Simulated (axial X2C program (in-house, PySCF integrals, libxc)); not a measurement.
# Worked dissociation energy of TsO: BLYP, spin-free

Calculated with an in-house all-electron X2C program for linear molecules (integrals from PySCF). Spin-free means the one-electron spin-free X2C Hamiltonian. Basis: Ts dyall-v2z [12s14p10d6f], O dyall-v2z [5s5p1d] (cores contracted in-house); Gaussian nuclei, density fitting, unrestricted open shells. Masses: Ts 294 u (mass number), O 15.995 u.

Molecular state: M_S = 1/2, Λ = 1 (beyond evenly filled blocks: π+α, π+β, π-α).

```
E(Ts) (2M_S = 1, M_L = 1) : -53056.069288 hartree
E(O) (2M_S = 2, M_L = 0)  : -75.138669 hartree
E(TsO) at Re              : -53131.295076 hartree
ωe                        : 550.1 cm⁻¹
ωexe                      : 2.75 cm⁻¹
```

Task: Work out De and D0.

Result: De = -53056.069288 + (-75.138669) − (-53131.295076) = 0.08712 hartree = 2.371 eV. The zero-point energy is ωe/2 − ωexe/4 = 274 cm⁻¹ = 0.034 eV, so D0 = 2.337 eV.

The state is a single determinant with fixed occupations, the lowest that a limited PBE0 search found. De is counted from the lowest determinant-based energies of the atoms at the same level, without counterpoise correction. The functionals have no current-density term, which raises determinants with orbital currents, atoms included. Spin–orbit coupling changes these values markedly for this molecule (Re by over 0.02 Å or De by over 0.25 eV), so the spin-free numbers are a model. Spin-free De lacks the spin–orbit lowering of the heavy p-block atom, a tenth of an eV or more for 4p and 5p, up to an eV for 6p and one to two eV for 7p atoms, less what an open-shell molecule gains itself.

Each atomic determinant is the lowest at this level and need not be a pure term. Totals compare only within one Hamiltonian and basis.

Run time: a run of the calculation behind this (2 atoms in its input) took 3.5 s on one thread of Intel Xeon at 2.3 GHz. The host was shared with other jobs.
